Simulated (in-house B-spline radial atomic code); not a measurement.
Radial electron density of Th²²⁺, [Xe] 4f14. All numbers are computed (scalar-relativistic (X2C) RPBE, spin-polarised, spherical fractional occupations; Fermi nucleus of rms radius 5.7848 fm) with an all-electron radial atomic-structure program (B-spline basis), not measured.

One-electron X2C: radii and densities carry no picture-change correction, so inner-shell <1/r> comes out high (for 1s by about 2 % at Z = 33, 5 % at 54, 10 % at 75, 30 % at 118) and <r> low.

Columns: r (bohr), 4πr²n(r) (electrons per bohr), bar.

```
0.000222    5.554 #
0.000271    7.168 ##
0.000331    9.199 ##
0.000403     11.7 ###
0.000492    14.86 ####
  0.0006    18.76 #####
0.000732    23.57 ######
0.000893    29.45 #######
 0.00109    36.58 #########
 0.00133    45.07 ###########
 0.00162    54.92 ##############
 0.00198     66.4 #################
 0.00241    78.89 ####################
 0.00294    92.38 #######################
 0.00359    106.1 ###########################
 0.00438    118.8 ##############################
 0.00534    129.2 #################################
 0.00651    135.8 ##################################
 0.00795    137.4 ###################################
 0.00969    133.6 ##################################
  0.0118    125.8 ################################
  0.0144    117.2 ##############################
  0.0176    112.9 #############################
  0.0215    118.3 ##############################
  0.0262    134.6 ##################################
  0.0319    156.6 ########################################
   0.039    173.3 ############################################
  0.0475    172.8 ############################################
   0.058    155.4 #######################################
  0.0707    137.9 ###################################
  0.0863      140 ####################################
   0.105      159 ########################################
   0.128    166.6 ##########################################
   0.157    141.1 ####################################
   0.191    107.7 ###########################
   0.233    101.5 ##########################
   0.284    115.3 #############################
   0.347    109.3 ############################
   0.423    76.81 ####################
   0.516    45.56 ############
   0.629    29.26 #######
   0.768    18.43 #####
   0.936    8.263 ##
    1.14    2.192 #
    1.39   0.3026 
     1.7  0.01795 
    2.07 0.0004398 
    2.53 3.184e-06
```

On this grid the curve has 4 maxima, near 0.00795, 0.039, 0.128, 0.284 bohr.

The 5p up radial function P(r) = rR(r), positive near the nucleus:

```csv
r (bohr),P
0.000331,0.001812
0.000492,0.003058
0.000732,0.005216
0.00109,0.009025
0.00162,0.01577
0.00241,0.02783
0.00359,0.04925
0.00534,0.08615
0.00795,0.147
0.0118,0.2375
0.0176,0.3521
0.0262,0.4406
0.039,0.3883
0.058,0.06348
0.0863,-0.4408
0.128,-0.5491
0.191,0.2218
0.284,0.8587
0.423,-0.09056
0.629,-1.368
0.936,-1.026
1.39,-0.2115
2.07,-0.008355
```

Cost: the run behind this needed 0.37 s of wall time on one thread (processor not recorded).
